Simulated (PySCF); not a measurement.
PySCF input:

```python
from pyscf import gto, scf, dft

mol = gto.M(
    atom='''
    Si   -1.39887271   -0.16414786    0.47656893
    Ge    0.71829352    0.06818890   -0.28933928
    H    -2.04104576    0.15862180    1.79913044
    H    -2.52328256   -0.73141747   -0.34729843
    H     1.16315373    0.68882081    1.13506005
    ''',
    basis='def2-tzvpd',
    charge=-1,
    spin=0,
    verbose=4,
)

mf = dft.RKS(mol, xc='tpssh').density_fit(auxbasis='def2-universal-jkfit')
mf.grids.level = 3
mf.conv_tol = 1e-9
mf.max_cycle = 100
mf.max_memory = 1500
mf.kernel()
if not mf.converged:
    mf = mf.newton()
    mf.kernel(mf.make_rdm1())
mf.analyze()
```

Question: What final total energy does it print?

Answer: -2368.29179 Eh (TPSSh/def2-TZVPD).
